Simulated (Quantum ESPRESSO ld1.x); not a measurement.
Problem. All-electron atom: Fm IV in [Rn] 5f9.75 7s1.25 (fractional occupations, a model configuration). Method: scalar-relativistic Kohn-Sham, LDA (Slater exchange, VWN5 correlation), spin-unpolarised, spherical densities, point nucleus; computed with ld1.x of Quantum ESPRESSO 7.5. Some entries of the table are withheld. Estimate them.

| orbital | occ. | eigenvalue (Ry) | r(max) (bohr) |
|---|---|---|---|
| 1s | 2 | -10505.2 | 0.006893 |
| 2s | 2 | -2032.34 | 0.04217 |
| 2p | 6 | -1630.25 | 0.03709 |
| 3s | 2 | -528.579 | 0.1202 |
| 3p | 6 | -419.240 | 0.1254 |
| 3d | 10 | -337.244 | 0.1029 |
| 4s | 2 | -143.095 | 0.2666 |
| 4p | 6 | -107.559 | 0.2896 |
| 4d | 10 | -76.3449 | 0.2920 |
| 4f | 14 | (1) | 0.2494 |
| 5s | 2 | -35.2299 | 0.5418 |
| 5p | 6 | -23.7852 | 0.6078 |
| 5d | 10 | -13.0475 | 0.6769 |
| 6s | 2 | -7.17206 | 1.124 |
| 6p | 6 | -4.37613 | (2) |
| 5f | 9.75 | -3.21511 | 0.8127 |
| 7s | 1.25 | -2.02485 | 2.580 |

Solution. 
(1) 4f eigenvalue (Ry): -44.7570
(2) 6p r(max) (bohr): 1.354

Timing: the calculation behind this took 1.1 s on one thread (processor not recorded).
